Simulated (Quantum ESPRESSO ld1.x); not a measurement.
Results of a calculation; reference values are marked as such.
Q: These are the eigenvalues of the occupied orbitals of an atom or ion with whole-number occupations (eV). Level of theory: Dirac Kohn-Sham, revPBE, spin-unpolarised, spherical densities, point nucleus (ld1.x of Quantum ESPRESSO 7.5).

| orbital | eigenvalue |
|---|---|
| 1s1/2 | -93129.9 |
| 2s1/2 | -16803.1 |
| 2p1/2 | -16148.3 |
| 2p3/2 | -13691.4 |
| 3s1/2 | -4087.51 |
| 3p1/2 | -3792.13 |
| 3p3/2 | -3240.09 |
| 3d3/2 | -2759.42 |
| 3d5/2 | -2642.89 |
| 4s1/2 | -960.784 |
| 4p1/2 | -831.878 |
| 4p3/2 | -694.940 |
| 4d3/2 | -486.143 |
| 4d5/2 | -460.599 |
| 4f5/2 | -189.080 |
| 5s1/2 | -184.523 |
| 4f7/2 | -183.102 |
| 5p1/2 | -139.212 |
| 5p3/2 | -112.102 |
| 5d3/2 | -48.3577 |
| 5d5/2 | -44.9053 |
| 6s1/2 | -29.1405 |
| 6p1/2 | -18.9009 |
| 5f5/2 | -2.5027 |

Which element is it, and in what charge state? The configuration may be excited. Open shells, if any, fill j = l - 1/2 first.

A: Z = 84, polonium, charge +1: Po+ in [Hg] 6p2 5f1. The list shows which subshells hold electrons but not how many an open one holds; the 1s level, -3422.5 hartree, gives Z - s = 82.7 by -(Z - s)^2/2, which with screening and relativity narrows Z to a few neighbours, and the depths of the outer levels then fix element, charge and occupations together.

Time and hardware: the run behind this took 0.95 s (wall time) on one thread (processor not recorded).
